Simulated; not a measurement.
Consider the ligand exchange at a Ge–N bond: `C[NH][Ge]([F])([F])[F]` + CH₃OH → `C[O][Ge]([F])([F])[F]` + CH₃NH₂.

Computed with an electronic-structure code on PBE0-D4/def2-TZVP structures; ΔE is electronic, products minus reactants. CBS: MP2 limit from def2 TZ/QZ plus the TZ coupled-cluster correction, frozen cores. This one scheme is used for every species. Functionals use def2-TZVPP. For Ge outer-core shells are correlated without core-valence functions, which leaves a few kJ/mol of doubt a bond. Scalar relativity is left out up to krypton. One conformer a species, not always the lowest.

```tsv
level	ΔE (kcal/mol)
B2PLYP	-3.0
BHLYP	-2.8
```

(1) What does CCSD(T)/CBS give? (Best estimate.)

Largest T1 diagnostic among the species: 0.012.

Results:

(1) The program gave: -2.0 kcal/mol. The listed levels differ from it by -1.0, -0.8 kcal/mol.

In def2-TZVPP, CCSD(T) changes the Hartree–Fock value by +0.9 kcal/mol (the triples alone add −0.1 kcal/mol) and MP2 changes it by +1.1 kcal/mol. At CCSD(T), def2-SVP lies −0.8 kcal/mol from the extrapolated value and def2-TZVPP −0.9 kcal/mol.

CCSD(T)/CBS has its own doubt, a few kJ/mol and more with outer-core shells, so smaller differences from it don't rank the levels.

Wall times of runs on species here (6 to 10 atoms): PBE0-D4/def2-TZVPP single point (4 runs), 1.1 to 24 s each on 2 to 4 threads; CCSD(T)/def2-TZVPP single point (4 runs), 6.5 s to 8.7 min each on 2 to 4 threads, plus one NVIDIA H100 GPU for one of the runs. The processor was Arm Neoverse V2 (where recorded). Some hosts and some GPUs were shared, and the program was a development build.
